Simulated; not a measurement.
Basis-set extrapolation for C3H9Al (`C[CH2][AlH][CH3]`) (PBE0-D4/def2-TZVP geometry, frozen core). Multiplicity 1, RHF reference.

|  | def2-TZVPP | def2-QZVPP |
| --- | --- | --- |
| HF | -360.809356 | -360.822374 |
| MP2 correlation | -0.620339 | -0.659615 |
| CCSD(T) correlation | -0.697320 | not run |

Energies in hartree. Use E(X) = E(∞) + A·exp(−7.88·√X) for Hartree–Fock and E(X) = E(∞) + B·X^(−2.97) for correlation, with X = 3 and 4, and add CCSD(T) minus MP2 of the smaller set to the MP2 limit.

What is the CCSD(T) energy at the basis-set limit?

HF limit: -360.822374 + (-0.013018) × 0.13774 = -360.82417. MP2 limit: -0.659615 + (-0.039276) × 0.74074 = -0.68871. Higher-order term: -0.697320 − (-0.620339) = -0.07698. Total: -361.58986 hartree, 218.4 kJ/mol below CCSD(T)/def2-TZVPP.

Wall-clock times of runs on this molecule (13 atoms): PBE0-D4/def2-TZVPP single point, 2 s; PBE0-D4/def2-TZVP vibrational analysis, 2 min. They ran on 4 threads of Intel Xeon at 2.8 GHz. The hosts were shared, so the times are rough. The program was a development build.
